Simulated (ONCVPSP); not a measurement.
erbium (Er) ONCV: all-electron and pseudo phase curves

- Element: Er
- Generator: ONCVPSP 4.0.1
- Type: optimised norm-conserving Vanderbilt (ONCV)
- Functional: PBE
- Relativity: scalar-relativistic
- Frozen core: [Kr]
- Valence charge: 32
- Reference configuration: 4d10 4f12 5s2 5p6 5d0.5 6s1.5
- Partial waves: 5s+6s: rc 1.80 bohr, ncon 3, nbas 7, qcut 5 1/bohr, 3 projectors, debl 1.5 Ha; 5p: rc 2.20 bohr, ncon 5, nbas 8, qcut 5.7 1/bohr, 2 projectors, debl 3.1 Ha; 4d+5d: rc 0.95 bohr, ncon 5, nbas 10, qcut 16.9 1/bohr, 2 projectors; 4f: rc 0.90 bohr, ncon 5, nbas 10, qcut 17.4 1/bohr, 2 projectors, debl 3.1 Ha
- Local potential: polynomial inside 0.75 bohr (lpopt 5, dvloc0 0 Ha)
- Core correction: Teter function, fcfact 4.75, rcfact 1.45

The phase is arctan(r·R′/R) of the radial function R(r), unwrapped; energies in Ha, scanned from -8 to 5 Ha. A pole is an energy at which the radial function vanishes at the test radius. The pseudo phase is shifted by a multiple of π to meet the all-electron one at the reference energy, and phase errors are pseudo minus all-electron; the curves can meet again beyond the range given. Levels narrower than the energy grid can be missing from the lists of poles. Where the grid stepped over a known ghost or core level, its pole and its step of π were put in at the level’s energy.

```
channel  radius (bohr)  reference energy (Ha)  poles, all-electron       poles, pseudo  unbroken range about the reference energy with phases within 0.05 rad  phase error 1 Ha above the reference energy (rad)
      s           1.83                  -0.14                -1.30               -1.30                                                        the whole range                                             +0.000
      p           2.23                  -0.96          -0.61, 4.44  -2.28, -0.61, 4.43                                                             above -2.2                                             +0.000
      d           0.96                  -0.03                -4.77               -4.77                                                        the whole range                                             -0.000
      f           0.91                  -0.10                 2.27                2.27                                                        the whole range                                             +0.000
```

Note: ghosts flagged at negative energy: s at -260.7 eV, p at -62.0 eV; GHOST(+) flagged for s at 374.4 eV. A true bound ghost makes a file unfit for plane-wave use.

Phases in the d channel:

```tsv
E (Ha)	all-electron	pseudo
-7.96	0.330	0.330
-7.60	-0.054	-0.054
-7.24	-0.499	-0.500
-6.88	-0.868	-0.868
-6.52	-1.116	-1.116
-6.16	-1.278	-1.278
-5.80	-1.389	-1.389
-5.44	-1.468	-1.468
-5.08	-1.529	-1.529
-4.72	-1.577	-1.577
-4.36	-1.617	-1.617
-4.00	-1.651	-1.651
-3.64	-1.681	-1.681
-3.28	-1.709	-1.709
-2.92	-1.734	-1.734
-2.56	-1.759	-1.759
-2.20	-1.782	-1.782
-1.84	-1.806	-1.806
-1.48	-1.830	-1.830
-1.12	-1.855	-1.855
-0.76	-1.880	-1.880
-0.40	-1.907	-1.907
-0.04	-1.937	-1.937
0.32	-1.969	-1.969
0.68	-2.004	-2.004
1.04	-2.044	-2.044
1.40	-2.089	-2.089
1.76	-2.141	-2.141
2.12	-2.201	-2.201
2.48	-2.272	-2.272
2.84	-2.356	-2.356
3.20	-2.456	-2.456
3.56	-2.576	-2.575
3.92	-2.718	-2.717
4.28	-2.881	-2.880
4.64	-3.062	-3.061
5.00	-3.251	-3.250
```

Run time: the ONCVPSP run behind this took 5.5 s of wall time on one thread (processor not recorded).
